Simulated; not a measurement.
Saddle point of CH8BNO2, closed shell (BNH₄O₂ ([NH2][B]([OH])[OH]) + CH₄ → CH₅BO₂ ([CH3][B]([OH])[OH]) + NH₃ (still joined by a long B–N bond); bonds formed: B1–C6, N2–H5; bonds broken: H5–C6; bonds weakened to dative contacts: B1–N2), PBE0-D4/def2-TZVP structure:

```
13
angstrom
B 0.0242 -0.6258 -0.0401
N 1.4936 -0.0962 -0.2547
O -0.4146 -1.2663 -1.1961
O -0.2724 -1.2343 1.1896
H 0.5898 0.7933 -0.1519
C -0.7772 1.1469 0.0357
H 1.8872 -0.3071 -1.1611
H 2.1485 -0.2666 0.4940
H -1.2316 -1.7426 -1.0381
H -0.2287 -0.6446 1.9419
H -0.6737 1.7493 0.9453
H -1.7620 0.6792 0.0682
H -0.7830 1.8147 -0.8326
```

Energies are electronic, without zero-point energy. Barriers and step energies count from the start structure reached by relaxing down the imaginary mode; all methods use the PBE0-D4 structures, on which another method's saddle can fall below an end. Computed with an electronic-structure code (basis: def2-TZVPP, with def2-QZVPP for the basis limit); correlated methods freeze the cores. B3LYP uses VWN-RPA correlation. Extrapolation: Hartree–Fock as exp(−7.88 √X), correlation as X^−2.97.

| method | barrier (kJ/mol) | step energy (kJ/mol) |
| --- | --- | --- |
| SPW92 | 205.7 | 62.3 |
| PBE-D4 | 242.2 | 83.5 |
| BLYP-D4 | 270.7 | 99.0 |
| r2SCAN-D4 | ? | 89.0 |
| B97M-V | 278.4 | 94.6 |
| PBE0-D4 | 257.4 | 84.1 |
| B3LYP-D4 | ? | 99.2 |
| r2SCAN0-D4 | 267.6 | 88.5 |
| BHLYP-D4 | 301.7 | 101.3 |
| CAM-B3LYP-D4 | 283.7 | 96.8 |
| wB97X-V | 274.6 | 86.9 |
| wB97M-V | 271.1 | 87.3 |
| B2PLYP | 285.6 | 98.5 |
| PBE-QIDH | ? | 83.4 |
| RPA on PBE | 276.0 | 83.3 |
| HF | 359.9 | 128.3 |
| MP2 | 269.5 | 83.0 |
| CCSD | 290.3 | 89.8 |
| CCSD(T) | 277.3 | 84.7 |

(1) Fill in the withheld barriers. (An estimate is asked for; the value comes from the calculation.)

T1 diagnostic: at most 0.011.

Answers

(1) The calculation gives: PBE-QIDH 268.8; r2SCAN-D4 258.2; B3LYP-D4 281.5 kJ/mol. Each is the energy of the saddle less that of the start structure, by the same method.

For comparison, the barrier by CCSD(T) at an estimated basis limit (MP2 extrapolated from triple and quadruple zeta, plus CCSD(T) − MP2 in triple zeta) is 279.6 kJ/mol.

Labels in which every atom is bracketed show which atoms are joined, not bond orders.

For scale, one of the runs: CCSD(T)/def2-TZVPP, 267 basis functions, launched by `dft run in.yaml --threads 8 --pin off --events-out ev --progress --plain --max-ram 19148MiB`. Hardware: 8 CPU threads of a Oxide Virtual Turin-like, shared host. Wall time 2 min; peak host memory 7.4 GiB.
